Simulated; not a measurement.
Reactions of C3H3F3O, SMILES `O=CCC(F)(F)F`.

Computed with an electronic-structure code on PBE0-D4/def2-TZVP structures; ΔE is electronic, products minus reactants. CCSD(T)/CBS adds triple-zeta CCSD(T) − MP2 to the extrapolated MP2 energy (def2 sets, frozen cores). This one scheme is used for every species, atoms too. Functionals use def2-TZVPP. No spin–orbit coupling; open shells (•) take unrestricted orbitals. Spin–orbit coupling would lower the free atoms: a little for C, F, O. def2 core potentials past Kr. For Br, Sn outer-core shells are correlated without core-valence functions, so the limit isn't a true one: a few kJ/mol of doubt a bond, and 10 to 20 or more in all where bonds break to atoms. Scalar relativity is left out up to krypton. One conformer a species, not always the lowest.

```tsv
reaction	B2PLYP (eV)	CCSD(T)/CBS(def2) (eV)
`O=CCC(F)(F)F` + `OBCl` → `FC(F)(F)COBCl` + `C=O`	0.86	0.87
`O=CCC(F)(F)F` → `FC(F)[C@H]1O[C@H]1F`	1.37	1.34
`O=CCC(F)(F)F` + `CBO` → `CBOC=O` + `CC(F)(F)F`	-0.35	-0.29
`O=CCC(F)(F)F` → 3 C• + 3 F• + 3 H• + O•	43.54	43.95
`O=CCC(F)(F)F` + `FC(F)Br` → `FC(F)(F)C(F)(F)Br` + `CC=O`	0.26	0.23
`O=CCC(F)(F)F` + `OBCl` → `FC(F)(F)OBCl` + `CC=O`	0.21	0.26
`O=CCC(F)(F)F` + `[OH][SnH3]` → `O=[CH][SnH2][OH]` + `CC(F)(F)F`	-0.05	-0.06
`O=CCC(F)(F)F` + HBr → `O=CCBr` + `FC(F)F`	0.30	0.35
`O=CCC(F)(F)F` → `FC[C@@]1(F)O[C@H]1F`	1.47	1.44
`O=CCC(F)(F)F` + `OCF` → `O=CCOCF` + `FC(F)F`	0.54	0.60
```

Largest T1 diagnostic: 0.016, for `O=[CH][SnH2][OH]`.

Wall times of runs on species here (2 to 11 atoms): PBE0-D4/def2-TZVPP single point (20 runs), 0.35 to 8.1 s each on 2 to 4 threads, plus one NVIDIA H100 GPU for one of the runs; PBE0-D4/def2-TZVP vibrational analysis (17 runs), 3.5 s to 6.1 min each on 2 to 4 threads, plus one NVIDIA H100 GPU for one of the runs. They ran on various AMD EPYC, Arm Neoverse and Intel Xeon processors (where recorded). Some hosts and some GPUs were shared, and the program was a development build.
